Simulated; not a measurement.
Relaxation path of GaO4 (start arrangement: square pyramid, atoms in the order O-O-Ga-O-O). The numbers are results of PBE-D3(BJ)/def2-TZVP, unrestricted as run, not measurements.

```xyz
5

O      1.1127     0.0000    -0.2234
O      0.0000     1.1127    -0.2234
Ga    -1.1127     0.0000    -0.2234
O      0.0000    -1.1127    -0.2234
O      0.0000     0.0000     0.8938
```
Charge 0, spin multiplicity 2.

Energy above the end point at the optimiser's evaluations (trial steps that it rejected included):

```
evaluation | kcal/mol
        1 | ############################## 356.77
        2 | ################### 222.61
        3 | ########### 135.78
        4 | ######## 96.19
        5 | ###### 70.93
        6 | ##### 55.77
        7 | #### 47.02
        8 | ### 39.19
        9 | ## 29.05
       10 | ## 18.58
       11 | # 10.04
       12 |  5.78
       13 |  1.03
       14 |  0.06
       15 |  0.00
       16 |  0.00
       17 |  0.00
```

Distances along the way (Å):

```csv
evaluation,O1–Ga3,O1–O5,O2–O5,O4–O5
1,2.23,1.58,1.58,1.58
4,2.48,2.29,1.99,1.97
7,2.65,2.93,2.57,2.61
10,2.42,3.64,3.10,3.18
13,2.41,4.12,3.47,3.49
17,2.43,4.12,3.48,3.48
```

Outcome: the atoms rearrange to a network that is planar, 5 bonds (1 Ga with 3 neighbours, 1 O with 1 neighbour, 3 O with 2 neighbours), SMILES [O][Ga]1[O]O[O]1; minimum (C2v). The multiplicity was held at 2; other spin states were not compared, and one may lie lower. <S²> = 0.76.
